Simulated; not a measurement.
# A relaxation, step by step

CH₆Cl₂Si, singlet, PBE0-D4/def2-TZVP. Settings:

```yaml
hamiltonian: {xc: pbe0, dispersion: d4}
relax: {f_tol: 0.005, max_steps: 200}
```

Start, a step off a saddle point along its unstable mode:

```xyz
10
angstrom
Si -1.0441 -0.2843 -0.1170
C 1.2364 0.0581 -0.0135
H -0.5155 -1.1763 -1.2339
H -1.5640 -1.2488 0.8523
Cl -2.0723 1.0079 -1.3036
H 0.4405 0.4287 0.5107
Cl -1.0563 1.2494 1.7029
H 1.9587 0.6257 0.5718
H 1.2297 0.3667 -1.0665
H 1.3868 -1.0271 0.0969
```

```tsv
step	energy less the last (meV)	largest force component (eV/Å)
1	2648.8	3.214
3	1349.2	1.204
5	419.5	0.702
7	58.2	0.175
9 (rejected trial)	41.4	0.394
11	19.2	0.030
13	18.5	0.009
15	18.4	0.019
17	18.3	0.050
19	17.9	0.028
21	17.3	0.038
23	15.8	0.039
25	14.8	0.050
27	13.7	0.181
29	8.9	0.010
31	4.1	0.172
33	0.4	0.005
35	0.0	0.010
36	0.0	0.001
```

Step 7, positions (Å) and forces (eV/Å):

```tsv
atom	x	y	z	Fx	Fy	Fz
Si1	-1.860	-0.257	0.000	-0.052	-0.032	0.011
C2	1.902	0.119	-0.009	-0.012	0.061	0.067
H3	-0.608	-0.703	-0.634	-0.051	-0.014	0.009
H4	-2.649	-1.378	0.553	-0.008	0.050	-0.025
Cl5	-2.971	0.722	-1.403	-0.033	-0.012	-0.004
H6	1.096	0.555	0.585	0.175	-0.024	-0.056
Cl7	-1.412	1.022	1.530	-0.060	-0.019	0.009
H8	2.860	0.506	0.341	-0.026	-0.034	-0.037
H9	1.761	0.380	-1.058	0.029	0.019	0.009
H10	1.882	-0.966	0.095	0.038	0.004	0.017
```

Step 17, positions (Å) and forces (eV/Å):

```csv
atom,x,y,z,Fx,Fy,Fz
Si1,-2.082,-0.305,-0.015,0.008,-0.007,-0.004
C2,2.114,0.168,0.009,0.008,0.033,0.006
H3,-0.831,-0.823,-0.600,-0.006,-0.003,-0.001
H4,-2.956,-1.373,0.507,-0.002,0.009,-0.006
Cl5,-3.098,0.718,-1.460,0.006,-0.004,0.014
H6,1.477,0.677,0.733,0.029,-0.019,-0.033
Cl7,-1.605,0.945,1.527,-0.007,0.004,-0.002
H8,3.153,0.466,0.162,-0.050,-0.013,-0.006
H9,1.805,0.438,-1.002,0.010,-0.005,0.032
H10,2.024,-0.911,0.140,0.004,0.005,0.000
```

Step 31, positions (Å) and forces (eV/Å):

```csv
atom,x,y,z,Fx,Fy,Fz
Si1,-1.967,-0.406,0.098,0.047,-0.011,-0.050
C2,1.941,0.269,-0.105,0.013,0.109,-0.065
H3,-0.881,-1.400,-0.043,-0.073,0.047,-0.035
H4,-3.303,-1.031,0.228,0.066,0.058,-0.045
Cl5,-1.959,0.816,-1.548,-0.009,-0.118,0.172
H6,1.409,0.700,0.746,0.040,-0.031,-0.075
Cl7,-1.605,0.674,1.794,-0.028,0.022,-0.037
H8,2.949,0.689,-0.156,-0.100,-0.026,0.008
H9,1.406,0.503,-1.031,0.063,-0.042,0.137
H10,2.011,-0.812,0.017,-0.020,-0.009,-0.010
```

Last step (36):

| atom | x (Å) | y (Å) | z (Å) |
| --- | --- | --- | --- |
| Si1 | -1.9509 | -0.4149 | 0.1148 |
| C2 | 1.9270 | 0.2755 | -0.1186 |
| H3 | -0.8950 | -1.4391 | 0.0114 |
| H4 | -3.3061 | -0.9953 | 0.1780 |
| Cl5 | -1.8472 | 0.7962 | -1.5245 |
| H6 | 1.4207 | 0.6883 | 0.7536 |
| Cl7 | -1.6395 | 0.6736 | 1.8130 |
| H8 | 2.9255 | 0.7051 | -0.1948 |
| H9 | 1.3594 | 0.5172 | -1.0169 |
| H10 | 2.0061 | -0.8067 | -0.0161 |

Hardware: 4 CPU threads of an Arm Neoverse V2, shared host. Wall time about 73 s.
